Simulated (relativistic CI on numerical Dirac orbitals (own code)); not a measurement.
**Cf⁵⁺: q coefficients and field-shift factors**

Method of calculation: Dirac-Coulomb-Breit CI, KLI orbitals optimised for each configuration, valence Slater integrals scaled by 0.85, P86 correlation energy added to each configuration, derivatives by finite differences, QED left out (own radial code, finite nucleus).

Configuration list (outside the closed core [Rn]): 5f⁷. The list is cut by size and lacks configurations that can hold low levels.

With x = (α/α₀)² − 1 an excitation energy changes as ω = ω₀ + qx; K = 2q/ω₀ is the relative enhancement. Terms are leading LS components, so labels can repeat. The field-shift factor is F = δν/δ⟨r²⟩ for the transition from the lowest level.

Lowest level 5f⁷ ⁸S°7/2.

```tsv
Level	ω₀ (cm⁻¹)	q (cm⁻¹)	F (GHz/fm²)
5f⁷ ⁴D°7/2	20355.9	-13820	-0.615
5f⁷ ⁶P°5/2	25531.2	-5389	2.68
5f⁷ ⁶I°7/2	26659.7	-4749	3.06
5f⁷ ⁶I°9/2	28144.9	-7093	2.6
5f⁷ ⁶P°3/2	28646.9	-1735	4.25
5f⁷ ⁶I°17/2	30254.8	-3999	3.8
5f⁷ ⁶I°11/2	31134.4	-2404	4.44
5f⁷ ⁶I°13/2	32364.7	-1077	5
5f⁷ ⁶I°15/2	32869.6	514.3	5.52
5f⁷ ⁶D°9/2	33218.2	-1889	4.88
5f⁷ ⁶D°7/2	35999.5	-3481	4.89
5f⁷ ⁴G°5/2	38569.7	-5834	4.68
5f⁷ ⁶I°7/2	38734.0	111.3	6.41
```

At this charge configurations can still be misplaced by up to about 7 % of their energy. Levels and lines within the n = 5 or 6 shells can be off by up to 10 % or somewhat more, and those that change n by about 2 %, since core polarisation is missing.

Question: Which transition from the lowest level has the largest |K|?

Answer: 5f⁷ ⁴D°7/2 at 20355.9 cm⁻¹, K = -1.36.
